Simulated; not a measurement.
Polarisability of the cadmium ion Cd2+, [Kr] 4d10, at imaginary frequency. All-electron calculation, non-relativistic Kohn-Sham, LB94 model potential, spin-unpolarised, spherical densities, point nucleus; relativity is left out, which matters for an element this heavy. Program: a radial shooting solver on a logarithmic mesh with Libxc functionals. Response by self-consistent Sternheimer equations with the Hartree and adiabatic LDA kernel.

w (hartree),alpha1(iw) (bohr^3),alpha2(iw) (bohr^5)
0.00266,5.097,18.19
0.0143,5.096,18.18
0.0360,5.091,18.12
0.0697,5.073,17.94
0.118,5.030,17.49
0.186,4.937,16.62
0.280,4.756,15.19
0.413,4.442,13.24
0.605,3.953,11.04
0.892,3.285,8.793
1.35,2.474,6.557
2.12,1.605,4.351
3.59,0.8252,2.348
6.94,0.3024,0.8789
17.5,0.06871,0.1686

Static values: alpha1 = 5.097 bohr^3 (0.7553 angstrom^3; uncoupled 7.741), alpha2 = 18.19 bohr^5, alpha3 = 82.89 bohr^7. C6 = 25.75, C8 = 380.7, triple-dipole C9 = 91.43 atomic units. One-pole (London) frequency 4 C6 / (3 alpha1^2) = 1.322 hartree, against 1.437 for minus the highest occupied eigenvalue.

Time and hardware: the run behind this took 0.94 s on one thread (processor not recorded).
